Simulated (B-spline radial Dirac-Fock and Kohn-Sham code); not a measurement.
Scattering functions of Tb³⁷⁺

System: the Tb³⁷⁺ ion, configuration [Ar] 3d10.

Level of theory: relativistic Hartree-Fock (Dirac-Fock) wave functions, averaged over the configuration; a radial B-spline solver. f₀ is the Fourier transform of the spherical electron density, S the Waller-Hartree incoherent function, and s = sin θ/λ. The electron scattering factor follows from the Mott-Bethe formula f_e = 0.023934 Å⁻¹·(Z − f₀)/s².

```tsv
s (Å⁻¹)	f₀	S	f_e (Å)
0	28.000	0.000	–
0.09	27.936	0.053	109.518
0.11	27.904	0.080	73.376
0.13	27.866	0.111	52.590
0.16	27.798	0.168	34.781
0.19	27.715	0.236	24.720
0.24	27.547	0.375	15.562
0.29	27.342	0.544	10.717
0.35	27.049	0.786	7.415
0.42	26.644	1.117	5.204
0.51	26.032	1.615	3.586
0.62	25.159	2.319	2.481
0.76	23.880	3.336	1.704
0.92	22.249	4.612	1.209
1.12	20.065	6.291	0.857
1.36	17.413	8.298	0.616
1.65	14.419	10.563	0.445
2.01	11.317	13.009	0.318
2.44	8.656	15.394	0.227
2.97	6.685	17.693	0.158
3.61	5.439	19.814	0.109
4.38	4.555	21.730	0.075
5.32	3.670	23.409	0.052
```

f₀ starts at the number of electrons, 28, and has fallen to half at s ≈ 1.70 Å⁻¹. The sum of ⟨r²⟩ over the electrons is 1.078 bohr². For an ion f_e diverges as s goes to zero, because of the net charge.

Values without a named source are computed, but for edge energies of neutral atoms, which are taken from tables.
